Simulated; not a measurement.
Results of a calculation; reference values are marked as such.
Species: Db3+. Configuration: [Rn] 5f14 7p2 (not the ground configuration). Code: a radial shooting solver on a logarithmic mesh with Libxc functionals. Model: scalar-relativistic Kohn-Sham, TASK exchange with Perdew-Wang LDA correlation, spin-polarised, spherical densities, finite nucleus; open shells are filled with parallel spins first (spin-orbit coupling, left out, can overturn this in heavy ions); meta-GGA in the generalised Kohn-Sham scheme; Fermi nuclear charge, rms radius 5.96 fm (estimated from 0.836 A^(1/3) + 0.57 fm).

Unscreened Slater integrals over Kohn-Sham orbitals (cm^-1). They are taken over the spin-up orbitals.

integral    value
F0(7p,7p)   59995
F2(7p,7p)   34601
F0(7p,5f)   75931
F2(7p,5f)   12516
G2(7p,5f)  3036.5
G4(7p,5f)  2749.3
F0(7p,6p)   73359
F2(7p,6p)   19448
G0(7p,6p)  3314.0
G2(7p,6p)  4612.4
F0(7p,6s)   74782
G1(7p,6s)  5928.7
F0(5f,5f)  224570
F2(5f,5f)  112930
F4(5f,5f)   74476
F6(5f,5f)   54993
F0(5f,6p)  167740
F2(5f,6p)   70594
G2(5f,6p)   39475
G4(5f,6p)   30385
F0(5f,6s)  194560
G3(5f,6s)   55514
F0(6p,6p)  145190
F2(6p,6p)   79738
F0(6p,6s)  158470
G1(6p,6s)   96309
F0(6s,6s)  178470

Derived for the open shells (J is the average intra-shell exchange parameter used in DFT+U). 7p: J = F2/5 = 6920 cm^-1.

The run behind this took 0.48 s (wall time) on one thread of Arm Neoverse N1. The host was shared with other jobs.
